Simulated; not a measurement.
Charge is removed step by step from the 7s level of the rutherfordium ion Rf3+, starting from [Rn] 5f14 7s1. Calculated with a radial shooting solver on a logarithmic mesh with Libxc functionals: scalar-relativistic Kohn-Sham, PBE, spin-unpolarised, spherical densities, point nucleus.

| removed (e) | E - E(0) (eV) | eigenvalue (eV) | E minus straight line (eV) |
|---|---|---|---|
| 0 | 0.000 | -28.063 | 0.000 |
| 0.125 | 3.568 | -29.060 | -0.444 |
| 0.25 | 7.261 | -30.066 | -0.762 |
| 0.375 | 11.080 | -31.080 | -0.955 |
| 0.5 | 15.027 | -32.102 | -1.020 |
| 0.625 | 19.101 | -33.131 | -0.957 |
| 0.75 | 23.305 | -34.161 | -0.765 |
| 0.875 | 27.636 | -35.181 | -0.445 |
| 1 | 32.093 | -36.150 | 0.000 |

Removing the whole electron costs 32.093 eV by Delta-SCF, against 28.063 eV from minus the eigenvalue at the starting occupation. Slater's transition state (half an electron removed) gives 32.102 eV. Integrating minus the eigenvalue over the occupation (Janak's theorem) gives 32.112 eV. In this scalar-relativistic scheme the density is built from large components alone, so the theorem holds only approximately. The mean slope of the eigenvalue, de/dn, is 8.09 eV per electron. Ionisation energy of Rf3+ in the NIST Atomic Spectra Database: 31.87 eV (theoretical).

Beside tabulated values, note that spin-unpolarised runs miss the spin-polarisation part of the exchange energy of open shells, and scalar-relativistic runs lack spin-orbit coupling.

Time and hardware: 9 timed runs behind this needed 0.21 to 0.25 s of wall time each (median 0.23 s), on one thread (processor not recorded).
